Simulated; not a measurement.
Problem. The mean radii <r> (bohr) of the occupied orbitals of an atom or ion are listed with their occupations. Calculated with a radial shooting solver on a logarithmic mesh with Libxc functionals: scalar-relativistic Kohn-Sham, LB94 model potential, spin-polarised, spherical densities, finite nucleus; Fermi nuclear charge, rms radius of each element as measured or else 0.836 A^(1/3) + 0.57 fm.

orbital  occ.      <r>
1s down     1  0.01527
1s up       1  0.01527
2s down     1  0.06420
2s up       1  0.06420
2p down     3  0.05870
2p up       3  0.05870
3s up       1   0.1654
3s down     1   0.1653
3p up       3   0.1678
3p down     3   0.1677
3d up       5   0.1520
3d down     5   0.1520
4s up       1   0.3563
4s down     1   0.3565
4p up       3   0.3777
4p down     3   0.3780
4d up       5   0.3878
4d down     5   0.3883
4f up       7   0.3768
4f down     3   0.3773

Name the element and its charge. Open shells, if any, are filled with parallel spins first.

Solution. Z = 85, astatine, charge +29: At29+ in [Kr] 4d10 4f10. The 1s radius gives Z: for a bare nucleus <r> = (2 gamma + 1)/(2Z) with gamma = sqrt(1 - (Z/c)^2), 0.01511 bohr for Z = 85, and screening makes it slightly larger (0.01527 here). The occupations add up to 56, and the charge is Z minus that.

Run time: the run behind this needed 0.21 s of wall time on one thread (processor not recorded).
